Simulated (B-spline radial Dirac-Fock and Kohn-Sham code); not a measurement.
Method: Dirac-Fock ΔSCF + Breit + QED. Computed with a radial B-spline solver. Free atoms and ions in their tabulated ground configurations, energies from the vacuum level.

Q: Order these levels by binding energy, lowest first.
A. Yb⁴⁺ 5s
B. Os⁶⁺ 4f5/2
C. Cr⁶⁺ 3p1/2
D. Ce 4d3/2
E. Dy⁶⁺ 5s
F. Ac 5p3/2

A: A (114.7 eV), D (122.1 eV), E (135.7 eV), B (145.8 eV), C (160.3 eV), F (183.0 eV).

Q: Order these levels by binding energy, lowest first.
A. Sm⁶⁺ 2s
B. Mt 3d3/2
C. Hs⁴⁺ 3d5/2
D. Th⁷⁺ 3p3/2
E. Lv 4p1/2
F. Pa²⁺ 3d3/2

A: E (3261.8 eV), F (3629.1 eV), D (4144.9 eV), C (5632.9 eV), B (6122.3 eV), A (7839.8 eV).
